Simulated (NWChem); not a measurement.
System: AlH5SO3; SMILES of its parts S.[OH][Al]([OH])[OH]

The following NWChem deck was run.

```
start job
memory heap 200 mb stack 900 mb global 1100 mb
geometry units angstroms noautoz
  Al    -0.119599    -0.573642    -0.029087
  O      1.196509    -0.722401     1.089471
  H      1.021322    -1.104124     1.963965
  O     -1.641917    -1.231082     0.447728
  H     -2.373204    -1.291339    -0.185489
  O      0.357280    -0.426777    -1.716683
  H      0.954468    -1.084094    -2.109340
  S     -0.155851     1.999342    -0.107420
  H      0.993154     1.826862     0.610280
  H      0.419832     1.460312    -1.249742
end
basis spherical
  * library 6-31g*
end
dft
  xc becke88 lyp
  iterations 150
  mulliken
end
task dft energy
```

Geometry: optimised at PBE-D3(BJ)/def2-SVP.

### Question
What results follow from this input? (BLYP/6-31G* (spherical d).) Quantities: energy (Ha); highest occupied level (eV); orbital gap (eV); dipole (D).

### Answer
```yaml
energy (Ha): -869.35
highest occupied level (eV): -6.08
orbital gap (eV): 5.41
dipole (D): 1.03
```
